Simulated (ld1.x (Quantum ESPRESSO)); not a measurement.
Configuration tests for Be (ultrasoft)

ld1.x (Quantum ESPRESSO) 7.5 input, shortened:

```
&input
   title='Be', zed=4., rel=0, dft='PBESOL', iswitch=3,
   config='[He] 2s2 2p0'
 /
 &inputp
   pseudotype=3, tm=.true., lloc=-1, rcloc=1.85,
   nlcc=.false.,
   which_augfun='PSQ', rmatch_augfun_nc=.true.
 /
4
1S  1  0   2.00   0.00  0.65  0.75  0.0
2S  2  0   2.00   0.00  0.65  0.75  0.0
2P  2  1   0.00   0.00  3.55  4.20  0.0
2P  2  1   0.00   0.30  3.55  4.20  0.0
 &test
   configts(1)='1s2 2s2 2p0'
 /
```

Energies are relative to the spin-unpolarised reference configuration 1s2 2s2 2p0; without spin polarisation the order of configurations can differ from experiment.

Its overlap operator is not positive definite in a basis up to 400 Ry (lowest eigenvalue p -0.81), so the file is unfit for use: the generalised eigenproblem breaks down once the basis is large enough, and its test numbers describe a broken file.

```tsv
valence configuration	charge	ΔE all-electron (eV)	error AE − PS (meV)
1s2 2s1 2p0	+1	9.456	+0.2
1s2 2s0 2p0	+2	27.179	+3.4
1s2 2s1.5 2p0	+0.5	3.721	0.0
1s1 2s2 2p0	+1	127.348	+749
1s2 2s0 2p1	+1	13.360	+182
1s2 2s0 2p2	0	7.207	+122
1s2 2s1 2p1	0	3.592	+29
```

These tests converged, but a pseudo level misses the all-electron one widely, so the file describes the atom poorly there or has found another state: 1s1 2s2 2p0: empty 2p by 4.0 eV.

The ghost test of this file was not conclusive.

Cost: the run behind this took 0.99 s (wall time) on one thread (processor not recorded).
